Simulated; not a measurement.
Values are calculated unless marked as measured or tabulated.
Task: Excited configurations of Fr II: one electron is placed in a higher orbital outside [Hg] 6p5. The ground configuration is [Rn]. Level of theory: scalar-relativistic Kohn-Sham, r2SCAN, spin-polarised, spherical densities, finite nucleus; open shells are filled with parallel spins first (spin-orbit coupling, left out, can overturn this in heavy ions); meta-GGA in the generalised Kohn-Sham scheme; Fermi nuclear charge, rms radius 5.6951 fm (a radial shooting solver on a logarithmic mesh with Libxc functionals). Excitation = E - E(ground); binding = E(ion) - E, where the ion is the core of charge +2; n* = 2/sqrt(2 binding) in atomic units, and the quantum defect is n - n*.

outer orbital  excitation (eV)  binding (eV)     n*  quantum defect  eigenvalue (eV)  <r> (bohr)
5f                      18.196         4.000  3.689           1.311           -2.399       6.260
6f                      19.189         3.007  4.255           1.745           -2.106       10.59
7s                      12.503         9.693  2.370           4.630           -7.827       4.433
7p                      15.414         6.782  2.833           4.167           -5.395       5.839
7d                      18.072         4.124  3.633           3.367           -3.138       8.813
7f                      20.129         2.067  5.131           1.869           -1.587       17.36

Estimate the row for 6d.

Result: excitation (eV) 14.139; binding (eV) 8.056; n* 2.599; quantum defect 3.401; eigenvalue (eV) -5.463; <r> (bohr) 3.786. The Delta-SCF ionisation energy is 22.196 eV (NIST Atomic Spectra Database: 22 eV, semi-empirical). Self-interaction in the functional shifts the binding energies and quantum defects, so they are the method's values and not measured ones. Open shells are spherical and high-spin; term and fine-structure splittings are not resolved. Spin-orbit splitting is averaged out at the scalar-relativistic level.

Timing: 9 timed runs behind this took 0.24 to 1.7 s of wall time each (median 0.28 s), on one thread (processor not recorded).
